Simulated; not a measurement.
Results of a calculation; reference values are marked as such.
Question: The polonium ion Po4+, 80 electrons, occupied as [Xe] 4f14 5d10 6s1.75 6d0.25 (fractional occupations, a model configuration). Level of theory: Dirac Kohn-Sham, LDA (Slater exchange, Perdew-Wang correlation), spin-unpolarised, spherical densities, point nucleus; open shells fill j = l - 1/2 first (a radial shooting solver on a logarithmic mesh with Libxc functionals). Some entries of the table are withheld. Estimate them.

orbital  occ.  eigenvalue (eV)  <r> (bohr)  <r^2> (bohr^2)
1s1/2       2              (1)     0.01554       0.0003356
2s1/2       2        -16820.67     0.06468        0.005020
2p1/2       2        -16172.55     0.05293        0.003519
2p3/2       4        -13718.05     0.06210        0.004697
3s1/2       2        -4113.428      0.1682         0.03251
3p1/2       2        -3820.029      0.1588         0.02947
3p3/2       4        -3268.660      0.1755         0.03576
3d3/2       4        -2788.693      0.1521         0.02717
3d5/2       6        -2672.205      0.1572         0.02886
4s1/2       2              (2)         (3)          0.1548
4p1/2       2        -860.1395      0.3705          0.1564
4p3/2       4        -723.0765      0.4056          0.1870
4d3/2       4        -514.9875      0.4081          0.1923
4d5/2       6        -489.4146      0.4192          0.2027
4f5/2       6        -218.4500      0.4260          0.2161
5s1/2       2        -213.5549      0.8087          0.7325
4f7/2       8        -212.4648      0.4321          0.2221
5p1/2       2        -168.2856         (4)          0.8277
5p3/2       4        -140.7927         (5)           1.005
5d3/2       4         -76.7814       1.135             (6)
5d5/2       6         -73.2208       1.171             (7)
6s1/2    1.75         -55.0756       1.876           3.916
6p1/2       0         -43.5181         (8)           4.969
6p3/2       0         -39.2919         (9)           5.904
6d3/2    0.25         -24.9942       3.036           10.30
6d5/2       0         -24.4934       3.099           10.74
7s1/2       0         -23.8442       3.759           15.67

Answer: 
(1) 1s1/2 eigenvalue (eV): -93085.34
(2) 4s1/2 eigenvalue (eV): -988.1883
(3) 4s1/2 <r> (bohr): 0.3701
(4) 5p1/2 <r> (bohr): 0.8573
(5) 5p3/2 <r> (bohr): 0.9446
(6) 5d3/2 <r^2> (bohr^2): 1.476
(7) 5d5/2 <r^2> (bohr^2): 1.571
(8) 6p1/2 <r> (bohr): 2.110
(9) 6p3/2 <r> (bohr): 2.302

Time and hardware: the run behind this took 0.22 s of wall time on one thread (processor not recorded).
